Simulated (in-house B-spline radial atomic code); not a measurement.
How numerical settings move a run on Cm, [Rn] 5f7 6d1 7s2. Computed with a B-spline radial code for spherical atoms: Dirac-Kohn-Sham BLYP, spherical fractional occupations, Fermi nucleus of rms radius 5.81532 fm.

Command:
```bash
python run_scf.py task.json out
```
Settings of the sound reference run:
```
Z                96
electrons        96
configuration    [Rn] 5f7 6d1 7s2
hamiltonian      dirac
method           b88,lyp
spin_polarised   False
nucleus          fermi
rms_radius       5.815319
mass_number      247
atomic_mass      247.0704
speed_of_light   137.036
knot_spacing     0.22
spline_order     8
gauss_points     12
box_radius       50
max_iterations   70
damping          0.5
damped_steps     3
diis_vectors     10
tolerance        1e-08
start            Thomas-Fermi
```

Time taken, with all properties: 3.3 s on 1 thread of Arm Neoverse N1, with other jobs on the host.

It converges in 12 iterations to -31340.716713 hartree, with 6d5/2 at -1.68229 eV. The other runs change the listed settings, some to values that make no sense; their results aren't properties of the atom or ion. Radii are in bohr (the nuclear one in fm), a minus after a letter asks for a j subshell, and «unchanged» means within 1e-8 hartree. The run stops when the residual is below 10 × tolerance × max(1, Z/10), or a noise floor if that is larger, and the energy moves by less than 1e-8 × √|E| hartree; so very loose and very tight tolerances often act alike.

| changed settings | outcome |
| --- | --- |
| max_iterations = 8 | not converged after 8 iterations, last residual 3.7e-04, last energy +1.14e-05 hartree from the reference |
| max_iterations = 3 | not converged after 3 iterations, last residual 1.3e-01, last energy +8.76e-01 hartree from the reference |
| damped_steps = 30 | converged in 18 iterations, energy unchanged, 6d5/2 level -2.7e-05 eV |
| spline_order = 10, max_iterations = 100, damping = 0.2 | converged in 14 iterations, energy +8.37e-06 hartree from the reference, 6d5/2 level -3.1e-05 eV |
| start = bare nucleus | converged in 15 iterations, energy unchanged, 6d5/2 level -2.7e-05 eV |
| gauss_points = 5, first_knot = 0.0312, max_iterations = 50, tolerance = 0.0001, start = bare nucleus | converged in 14 iterations, energy +2.15e+03 hartree from the reference, 6d5/2 level -9.3e-01 eV |
| max_iterations = 2 | not converged after 2 iterations, last residual 6.0e-01, last energy +1.18e+01 hartree from the reference |
| knot_spacing = 0.55, gauss_points = 5, max_iterations = 100, damped_steps = 0, diis_vectors = 1 | not converged after 100 iterations, last residual 1.2e+01, last energy +3.88e+02 hartree from the reference |
| electrons = 99, configuration = [Rn] 5f7 6d1 7s2 8s3, max_iterations = 60 | stopped with error: shell 8s holds at most 2 electrons |
| damped_steps = 0 | converged in 10 iterations, energy unchanged, 6d5/2 level -7.1e-05 eV |
| max_iterations = 12 | converged in 12 iterations, energy unchanged |
| damped_steps = 1 | converged in 12 iterations, energy unchanged, 6d5/2 level -2.6e-05 eV |

Q: What happens with max_iterations = 5?

A: Not converged after 5 iterations, last residual 2.8e-02, last energy +1.45e-01 hartree from the reference.

Q: What happens with electrons = 97, configuration = [Rn] 5f7 6d1 7s2 8s-1, max_iterations = 50?

A: Stopped with error: j subshells need the Dirac Hamiltonian and l > 0.

Q: What happens with method = hf, speed_of_light = 48.01741?

A: Stopped with error: Z/c is past the critical charge.

Q: What happens with damped_steps = 8?

A: Converged in 14 iterations, energy unchanged, 6d5/2 level +2.6e-05 eV.
